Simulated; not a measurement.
# One elementary step

Start structure (CH₅BFNS, singlet), relaxed at PBE0-D4/def2-TZVP:

B1  (-0.666, 0.482, 0.771)
N2  (0.349, 0.013, -0.060)
C3  (0.166, -0.883, -1.180)
S4  (-0.433, 1.615, 2.186)
H5  (0.897, 1.745, 2.059)
F6  (-1.930, 0.097, 0.553)
H7  (1.298, 0.302, 0.103)
H8  (0.724, -1.814, -1.044)
H9  (0.487, -0.423, -2.119)
H10  (-0.890, -1.133, -1.270)
(Å)

The step: CH₅BFNS ([CH3][NH][B]([F])[SH]) → CH₅N ([CH3][NH2]) + BSF (still joined by a long B–N bond); bonds formed: N2–H5; bonds broken: S4–H5; bonds weakened to dative contacts: B1–N2. Computed with an electronic-structure code (basis: def2-TZVPP and def2-QZVPP); correlated methods freeze the cores. Extrapolation: Hartree–Fock as exp(−7.88 √X), correlation as X^−2.97. Energies below are by CCSD(T) at an estimated basis limit (MP2 extrapolated from triple and quadruple zeta, plus CCSD(T) − MP2 in triple zeta).

What are the electronic barrier and the energy of the step, from the start structure to the end structure? (To be estimated.)

By the calculation: Barrier 42.26 kcal/mol; step energy 20.46 kcal/mol (uphill); reverse barrier, their difference, 21.80 kcal/mol. Barrier and step energy count from the start structure, the reverse barrier from the end structure.

The saddle point: One imaginary mode of 1392i cm⁻¹.
```tsv
pair	start (Å)	saddle (Å)	end (Å)
N2–H5	2.79	1.38	1.02
B1–N2	1.39	1.53	1.61
S4–H5	1.34	1.63	2.70
```

Zero-point energy (harmonic, PBE0-D4): ZPE is 45.37 kcal/mol at the start and 43.58 kcal/mol at the saddle, so the barrier goes from 42.26 to 40.47 kcal/mol.

First-order rate constant out of the start structure at 898 K by transition-state theory, with harmonic vibrational free energies alone and no tunnelling: ΔA‡ = 42.27 kcal/mol, so k = (kB T/h) exp(−ΔA‡/kB T) ≈ 10^3 s⁻¹ (an order of magnitude at best: rotation, the number of equivalent paths and anharmonicity are left out).

No T1 diagnostic of these runs exceeds 0.015.

Labels in which every atom is bracketed show which atoms are joined, not bond orders.

For scale, one of the runs: CCSD(T)/def2-TZVPP, 236 basis functions, launched by `dft run in.yaml --threads 4 --pin off --events-out ev --progress --plain --max-ram 9574MiB`. Time: 2.2 min of wall clock on 4 CPU threads of an Intel Xeon; the host was shared. Peak host memory: 4.5 GiB.
